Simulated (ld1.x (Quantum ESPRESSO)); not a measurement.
## Pa: ultrasoft pseudisation with LDA (PZ), scalar-relativistic reference atom.

protactinium (Pa), ultrasoft, made with ld1.x (Quantum ESPRESSO) 7.5 (LDA (PZ), scalar-relativistic). Core [Xe] 4f14, reference 5d10 5f2 6s2 6p6 6d1 7s0 7p0 (charge +2). Waves: 6s (bound): rcut 1.90, rcutus 2.50 bohr; 7s (bound, empty): rcut 1.90, rcutus 2.50 bohr; 6p (bound): rcut 2.35, rcutus 2.55 bohr; 7p (bound, empty): rcut 2.35, rcutus 2.55 bohr; 5d (bound): rcut 1.20, rcutus 1.35 bohr; 6d (bound): rcut 1.20, rcutus 1.35 bohr; 5f (bound): rcut 1.50, rcutus 1.95 bohr; 5f channel at -0.1 Ry: rcut 1.50, rcutus 1.95 bohr. Local part: all-electron potential smoothed inside 1.15 bohr (lloc = -2). Core correction: none. Augmentation charge: PSQ, inside the norm-conserving radii.

* Cutoffs needed: 100 Ry and 160 Ry (the cutoffs (Ry, on a coarse ladder) from which the occupation-weighted sum of valence levels, in a spherical-Bessel basis at the reference potential, stays within 10 and 1 mRy of its value at 400 Ry)
* Ghost test: ghost states, extra bound levels that the all-electron valence spectrum of the same l lacks: s at -653.0 eV, p at -38.8 eV; a true bound ghost makes a file unfit for plane-wave use (spherical-Bessel basis up to 400 Ry, 20 bohr box)
* Configuration tests: test run stopped at test 1 of 9 (negative rho)
* Lowest eigenvalue of the overlap operator: 0.00 (s channel)
* Density cutoff estimated by the generator: 320 Ry

Time and hardware: the run behind this took 2.7 s of wall time on one thread (processor not recorded).
